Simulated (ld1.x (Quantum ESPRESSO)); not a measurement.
# Pseudopotential generation for neodymium (Nd): RRKJ, PBEsol, scalar-relativistic.

- Element: Nd
- Generator: ld1.x (Quantum ESPRESSO) 7.5
- Type: norm-conserving RRKJ (Kleinman–Bylander form)
- Functional: PBEsol
- Relativity: scalar-relativistic
- Frozen core: [Xe]
- Valence charge: 6
- Reference configuration: 4f4 5d0 6s1.75 6p0.25
- Partial waves: 6s (bound): rc 3.10 bohr; 6p (bound): rc 3.55 bohr; 4f (bound): rc 0.95 bohr; 5d (bound, empty): rc 4.05 bohr
- Local potential: the d channel
- Core correction: Bessel-smoothed model core inside 0.45 bohr

Problem. Does the generator finish with these settings?

Solution. No. ld1.x (Quantum ESPRESSO) 7.5 stopped with "compute_chi: n is too large": the Bessel-function wave could not be built (negative determinant in compute_phi), and the routine for χ then failed on it.

Cost: the run behind this lasted 0.2 s of wall time on one thread (processor not recorded).
